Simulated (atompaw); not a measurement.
## neodymium (Nd): variants of one PAW (atompaw) potential

Base potential:

Nd, PAW, made with atompaw 4.2.0.5 (PBEsol, scalar-relativistic). Core [Kr] 4d10, reference 4f4 5s2 5p6 5d0 6s1.75 6p0.25. Waves: 5s (bound); 6s (bound); 5p (bound); 6p (bound); 5d (bound, empty); 5d channel at 1.25 Ry; 4f (bound); 4f channel at 1.7 Ry. Local part: bessel scheme, radius 2.15 bohr. Core correction: smooth core density matched at 1.70 bohr. Augmentation charge: sinc compensation charge, radius 2.70 bohr; PAW radius 3.00 bohr; waves and projectors: bloechl.

Cutoffs, loose and tight: the cutoffs (Ry, on a coarse ladder) from which the occupation-weighted sum of valence levels, in a spherical-Bessel basis at the reference potential, stays within 10 and 1 mRy of its value at 400 Ry. They see the waves, projectors and local potential, not the compensation charge or the core. A dash means not determined.

A true bound ghost makes a file unfit for plane-wave use even where its test errors are small: the radial tests pick states by their node count and pass the ghost by.

Cutoffs are not given where the Bessel-basis levels miss the radial ones by over 6 mRy, ghosts where they miss by over 20 mRy; a channel whose overlap is not positive is not tested.

```tsv
change	outcome	cutoff, loose	cutoff, tight	bound ghosts
base	generated	25 Ry	30 Ry	none
local potential bessel scheme, radius 2.12 bohr	generated	25 Ry	30 Ry	none
all radii scaled by about 1.28 (s 2.12, p 3.64, d 3.84, f 1.54 bohr); local potential bessel scheme, radius 2.76 bohr; augmentation sinc compensation charge, radius 3.46 bohr; PAW radius 3.84 bohr; waves and projectors: bloechl; core correction smooth core density matched at 2.18 bohr	generated	15 Ry	18 Ry	none
functional PBE	generated	25 Ry	30 Ry	none
waves 5s (bound): rc 1.65 bohr; 6s (bound): rc 3.00 bohr; 5p (bound): rc 2.85 bohr; 6p (bound): rc 2.40 bohr; 5d (bound): rc 3.00 bohr; 5d channel at 1.25 Ry: rc 3.00 bohr; 4f (bound): rc 1.20 bohr; 4f channel at 1.7 Ry: rc 1.20 bohr; augmentation sinc compensation charge, radius 2.70 bohr; PAW radius 3.00 bohr; waves and projectors: custom rrkj gramschmidtortho	failed: atompaw: The overlap operator has at least one negative eigenvalue!	–	–	–
wave 4f channel at 1.7 Ry becomes 4f channel at 6.12 Ry	generated	25 Ry	35 Ry	none
core correction smooth core density matched at 1.62 bohr	generated	25 Ry	30 Ry	none
augmentation sinc compensation charge, radius 1.66 bohr; PAW radius 3.00 bohr; waves and projectors: bloechl	generated	25 Ry	30 Ry	none
```

Question: What comes out with this change to the base: waves 5s (bound): rc 1.65 bohr; 6s (bound): rc 3.00 bohr; 5p (bound): rc 2.85 bohr; 6p (bound): rc 2.40 bohr; 5d (bound): rc 3.00 bohr; 5d channel at 1.25 Ry: rc 3.00 bohr; 4f (bound): rc 1.20 bohr; 4f channel at 1.7 Ry: rc 1.20 bohr; augmentation sinc compensation charge, radius 2.70 bohr; PAW radius 3.00 bohr; waves and projectors: custom polynom2 7 10 vanderbiltortho?

Answer: outcome: generated; bound ghosts: s.

Run times: 9 timed runs behind this (1 unconverged or failed) lasted 25 to 39 s of wall time each (median 27 s), on one thread (processor not recorded).
